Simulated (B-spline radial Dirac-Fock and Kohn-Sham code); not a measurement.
## Form factor and incoherent scattering function of At⁷⁸⁺

System: the At⁷⁸⁺ ion, configuration [He] 2s2 2p3.

Calculated with a B-spline atomic structure program, using configuration-average Dirac-Fock orbitals. f₀ is the Fourier transform of the spherical electron density, S the Waller-Hartree incoherent function, and s = sin θ/λ.

```
s (Å⁻¹)     f₀      S
      0  7.000  0.000
   0.05  7.000  0.001
    0.1  6.998  0.002
   0.15  6.996  0.005
    0.2  6.994  0.009
   0.25  6.990  0.013
    0.3  6.986  0.019
   0.35  6.981  0.026
    0.4  6.975  0.034
   0.45  6.968  0.043
    0.5  6.961  0.054
    0.6  6.944  0.077
    0.7  6.923  0.104
    0.8  6.900  0.136
    0.9  6.874  0.171
      1  6.845  0.210
    1.1  6.813  0.253
    1.2  6.778  0.300
    1.4  6.701  0.403
    1.6  6.613  0.520
    1.8  6.515  0.647
      2  6.409  0.785
    2.5  6.109  1.167
      3  5.771  1.583
    3.5  5.408  2.014
      4  5.033  2.441
      5  4.290  3.234
      6  3.611  3.893
```

f₀ starts at the number of electrons, 7. The sum of ⟨r²⟩ over the electrons is 0.02141 bohr².
